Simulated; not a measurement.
Ideal-gas functions of BGaH4O, SMILES `O[BH][GaH2]` at 600 K and 1 bar, from a frequency run at PBE0-D4/def2-TZVP.

Molar mass 100.57 g/mol, point group Cs (symmetry number 1), electronic degeneracy 1, moments of inertia 12.529, 157.259, 162.647 u Å². Harmonic wavenumbers (cm⁻¹, unscaled): 142, 194, 309, 453, 598, 600, 764, 880, 987, 1184, 1341, 1928, 1932, 2506, 3837.

Use S(trans) = R[1.5 ln M + 2.5 ln T − 1.1517]; rotational temperatures θ = 24.2544 K / I; S(rot) = R[ln(√π/σ · √(T³/θAθBθC)) + 1.5]; for each mode x = 1.438777 ν̃/T, S = R[x/(eˣ − 1) − ln(1 − e⁻ˣ)] and H = RT x/(eˣ − 1); 1 cm⁻¹ = 0.0119627 kJ/mol; R = 8.31446 J/(mol·K).

Task: By hand: the entropy, in J/(mol·K).

Result: Translation 180.9. Rotation: θ = 1.9359, 0.1542, 0.1491 K, giving 109.9. Vibration, mode by mode: 17.31, 14.75, 10.99, 8.02, 6.00, 5.97, 4.35, 3.49, 2.86, 1.97, 1.46, 0.46, 0.46, 0.14, 0.01, in all 78.3. Electronic 0.0. Sum 369.1 J/(mol·K).

Task: By hand: H − E and G − E in kJ/mol, counted from the electronic energy.

Result: Zero-point energy ½ × 17655 × 0.0119627 = 105.6; thermal vibration 25.2; translation, rotation and pV give 4 RT = 20.0. H − E = 150.8 kJ/mol, and G − E = 150.8 − 600 × 369.1/1000 = -70.7 kJ/mol.

Vibration gives 21 % of the entropy, 17.3 J/(mol·K) of it from the mode under 150 cm⁻¹: soft modes count most, and the harmonic formula is weakest for them. The sum counts one conformer and one mirror image; others add a mixing term.

Wall times of runs on this molecule (7 atoms): PBE0-D4/def2-TZVP vibrational analysis, 2.5 min; PBE0-D4/def2-TZVP relaxation, 3 min. They ran on 2 threads of Intel Xeon at 2.5 GHz. The hosts were shared, and the program was a development build.
